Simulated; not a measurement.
Ag XV, configuration [Ar] 3d10 4s2 4p1 5s2 (not the ground configuration).

Calculated with a radial shooting solver on a logarithmic mesh with Libxc functionals: Dirac Kohn-Sham, BLYP, spin-unpolarised, spherical densities, finite nucleus; open shells are shared between the two j in proportion to 2j + 1; Fermi nuclear charge, rms radius 4.5454 fm.

Energy parts (hartree):
total: -5237.41399
kinetic: 5485.46421
electron-nucleus: -12266.89525
Hartree: 1681.57394
exchange-correlation: -137.55689

Orbitals (lengths in bohr, moments of r in powers of bohr):
| orbital | occ. | eigenvalue (hartree) | <1/r> | <r> |
|---|---|---|---|---|
| 1s1/2 | 2 | -943.9021 | 49.44 | 0.03111 |
| 2s1/2 | 2 | -150.2334 | 11.40 | 0.1344 |
| 2p1/2 | 2 | -140.6136 | 11.38 | 0.1140 |
| 2p3/2 | 4 | -134.1558 | 10.69 | 0.1191 |
| 3s1/2 | 2 | -37.78879 | 4.018 | 0.3654 |
| 3p1/2 | 2 | -33.96253 | 3.928 | 0.3564 |
| 3p3/2 | 4 | -32.79914 | 3.762 | 0.3669 |
| 3d3/2 | 4 | -26.05439 | 3.608 | 0.3375 |
| 3d5/2 | 6 | -25.81666 | 3.565 | 0.3408 |
| 4s1/2 | 2 | -14.52322 | 1.747 | 0.8086 |
| 4p1/2 | 0.333333 | -13.15093 | 1.674 | 0.8306 |
| 4p3/2 | 0.666667 | -12.86784 | 1.627 | 0.8478 |
| 5s1/2 | 2 | -7.55824 | 0.9533 | 1.474 |

The highest occupied level is 5s1/2 at -205.67 eV. The electron density at the nucleus is 1.463e+05 e/bohr^3. Summed over all electrons, <r^2> = 9.852 bohr^2, which gives a Langevin (diamagnetic) susceptibility term of -7.8 x 10^-6 cm^3/mol. The density falls to 0.001 e/bohr^3 at r = 2.61 bohr.

Timing: the calculation behind this took 0.13 s on one thread (processor not recorded).
